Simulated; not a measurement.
Input (r2SCAN/def2-TZVP):

Input:
```yaml
crystal:
  periodic: [false, false, false]
  atoms:
    - {symbol: Zr, position_ang: [0.45549064, 0.30104354, -0.20346954]}
    - {symbol: O, position_ang: [-0.63069260, 1.35966071, -1.04649118]}
    - {symbol: Cl, position_ang: [-0.77494616, -1.34817808, 0.97121829]}
basis:
  gaussian:
    orbitals: def2-TZVP
hamiltonian:
  xc: {name: r2SCAN}
magnetization: {spin_polarized: true, initial_magnetization: 1}
relax: {f_tol: 0.003, max_steps: 100}
```

Output:

```
Functional definition: r2SCAN
integrals: 0.04 GiB planned
728 factors; their error is unknown
mean field: 0.39 GiB planned
mean field evaluation 1: about -15840.8399 eV, gradient 5.6e1 eV
mean field evaluation 2: about -15615.0782 eV, gradient 1.6e2 eV
mean field evaluation 4: about -15850.2756 eV, gradient 2.2e1 eV
mean field evaluation 8: about -15852.5613 eV, gradient 1.8e-1 eV
mean field evaluation 16: about -15852.5590 eV, gradient 5.7e-4 eV
mean field evaluation 32: about -15851.9324 eV, gradient 3.3e-3 eV
mean field -15852.55904061 eV, -582.5707994919 hartree, gradient 1.7e-5 eV, S^2 0.754975; 7 other end points of the search recorded, 0 dependent functions left out
the calculation of the forces begins
reference -15852.55906714 eV, -582.5708004668 hartree; 19, 18 occupied and 89, 90 virtual orbitals, 728 factors
relax step   1: F+E_penalty+E_count = -15852.55904061 eV  Δ(F+E_penalty+E_count) = +0.000e0 eV  max|allowed force component| = 1.214e-1 eV/Å  Δτ_max = 0.0000 Å  (193 SCF iters, accepted)
these checks for a lower state are left out or cut short: starts, cluster_reference, orbital_swaps, neighbouring_geometries, increment
integrals: 0.04 GiB planned
728 factors; their error is unknown
mean field: 0.39 GiB planned
mean field evaluation 64: about -15852.5592 eV, gradient 1.0e-1 eV
mean field -15852.55926181 eV, -582.5708076210 hartree, gradient 1.0e-5 eV, S^2 0.755082; 0 other end points of the search recorded, 0 dependent functions left out
the calculation of the forces begins
reference -15852.55928836 eV, -582.5708085968 hartree; 19, 18 occupied and 89, 90 virtual orbitals, 728 factors
relax step   2: F+E_penalty+E_count = -15852.55926181 eV  Δ(F+E_penalty+E_count) = -2.212e-4 eV  max|allowed force component| = 1.247e-1 eV/Å  Δτ_max = 0.0371 Å  (42 SCF iters, accepted)
these checks for a lower state are left out or cut short: starts, cluster_reference, orbital_swaps, neighbouring_geometries, increment
integrals: 0.04 GiB planned
728 factors; their error is unknown
mean field: 0.39 GiB planned
mean field -15852.56065604 eV, -582.5708588579 hartree, gradient 2.3e-5 eV, S^2 0.755019; 0 other end points of the search recorded, 0 dependent functions left out
the calculation of the forces begins
reference -15852.56068257 eV, -582.5708598330 hartree; 19, 18 occupied and 89, 90 virtual orbitals, 728 factors
relax step   3: F+E_penalty+E_count = -15852.56065604 eV  Δ(F+E_penalty+E_count) = -1.394e-3 eV  max|allowed force component| = 5.505e-2 eV/Å  Δτ_max = 0.0186 Å  (42 SCF iters, accepted)
these checks for a lower state are left out or cut short: starts, cluster_reference, orbital_swaps, neighbouring_geometries, increment
integrals: 0.04 GiB planned
728 factors; their error is unknown
mean field: 0.39 GiB planned
mean field -15852.56065657 eV, -582.5708588772 hartree, gradient 2.2e-5 eV, S^2 0.754990; 0 other end points of the search recorded, 0 dependent functions left out
the calculation of the forces begins
reference -15852.56068310 eV, -582.5708598522 hartree; 19, 18 occupied and 89, 90 virtual orbitals, 728 factors
relax step   4: F+E_penalty+E_count = -15852.56065657 eV  Δ(F+E_penalty+E_count) = -5.273e-7 eV  max|allowed force component| = 4.447e-2 eV/Å  Δτ_max = 0.0046 Å  (39 SCF iters, accepted)
these checks for a lower state are left out or cut short: starts, cluster_reference, orbital_swaps, neighbouring_geometries, increment
integrals: 0.04 GiB planned
728 factors; their error is unknown
mean field: 0.39 GiB planned
mean field -15852.56075530 eV, -582.5708625058 hartree, gradient 2.1e-5 eV, S^2 0.755003; 0 other end points of the search recorded, 0 dependent functions left out
the calculation of the forces begins
reference -15852.56078184 eV, -582.5708634808 hartree; 19, 18 occupied and 89, 90 virtual orbitals, 728 factors
relax step   5: F+E_penalty+E_count = -15852.56075530 eV  Δ(F+E_penalty+E_count) = -9.874e-5 eV  max|allowed force component| = 2.502e-3 eV/Å  Δτ_max = 0.0023 Å  (42 SCF iters, accepted)
integrals: 0.04 GiB planned
728 factors; their error is unknown
mean field: 0.39 GiB planned
mean field evaluation 96: about -15852.5631 eV, gradient 7.8e-2 eV
mean field evaluation 128: about -15851.9140 eV, gradient 4.0e-5 eV
mean field -15852.56075530 eV, -582.5708625058 hartree, gradient 2.0e-5 eV, S^2 0.755003; 6 other end points of the search recorded, 0 dependent functions left out
the calculation of the forces begins
reference -15852.56078184 eV, -582.5708634808 hartree; 19, 18 occupied and 89, 90 virtual orbitals, 728 factors
Total energy: -15852.56078184 eV, -582.5708634808 hartree
Atom 0 at     0.464123     0.299087    -0.201597 Å, force    -0.001861     0.002502    -0.001959 eV/Å
Atom 1 at    -0.637501     1.346561    -1.037020 Å, force     0.002176    -0.002230     0.001771 eV/Å
Atom 2 at    -0.776771    -1.333122     0.959875 Å, force    -0.000315    -0.000272     0.000189 eV/Å
Dipole moment:     1.075194     0.052319     0.011893 e Å
```
